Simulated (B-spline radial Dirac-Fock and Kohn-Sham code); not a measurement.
**Core and valence levels of Po⁵¹⁺**

System: polonium as Po⁵¹⁺, configuration [Ar] 3d10 4s2 4p3; nuclear rms radius 5.5628 fm (A = 209).

Level of theory: Dirac-Fock ΔSCF + Breit + QED; a radial B-spline solver. The model has no electron correlation. Energies are counted from the vacuum level. Not every subshell is listed.

All terms are in eV, carry their sign (relaxation lowers the binding energy) and add up to the binding energy; ⟨r⟩ is the mean radius of the orbital in the initial state.

| subshell | −ε (Koopmans) | relaxation | Breit | self-energy | vacuum polarisation | binding energy | ⟨r⟩ (bohr) |
| --- | --- | --- | --- | --- | --- | --- | --- |
| K | 96515.6 | -58.81 | -351.88 | -238.44 | 52.55 | 95919.1 | 0.016 |
| L1 | 19816.7 | -22.43 | -42.69 | -36.88 | 7.72 | 19722.4 | 0.065 |
| L3 | 16665.0 | -23.07 | -39.98 | -3.18 | -0.25 | 16598.5 | 0.062 |
| M1 | 6833.7 | -4.49 | -9.21 | -8.92 | 1.83 | 6813.0 | 0.165 |
| M3 | 5948.5 | -4.34 | -8.31 | -0.87 | -0.08 | 5934.9 | 0.171 |
| M4 | 5475.5 | -5.98 | -7.01 | 0.59 | -0.09 | 5463.0 | 0.148 |
| M5 | 5352.3 | -5.51 | -4.81 | 0.27 | -0.08 | 5342.1 | 0.153 |
| N1 | 3263.2 | -0.50 | -3.07 | -2.94 | 0.60 | 3257.3 | 0.331 |
| N2,3 | 3006.5 | -0.50 | -3.38 | -0.27 | 0.00 | 3002.4 | 0.348 |

For the deepest level, K (1s), the Breit terms make up -0.367 % of the binding energy, QED -0.194 % and orbital relaxation -0.061 %.

Spin-orbit splittings: 3d 120.9 eV.

Going to the tabulated ground configuration of the next ion removes an electron from N2,3 (4p), computed at 3002.4 eV. NIST lists 2938 ± 4 eV as the ionisation energy of this species (theoretical), -64.40 eV from the computed value. Where a p, d or f shell is open in either ion the computed value averages over both j values and all terms, while the table refers to the lowest levels; that difference holds spin-orbit splitting (largest in heavy or highly charged ions), term energies where several electrons share open shells, and correlation, and it can reach 10 % or more.
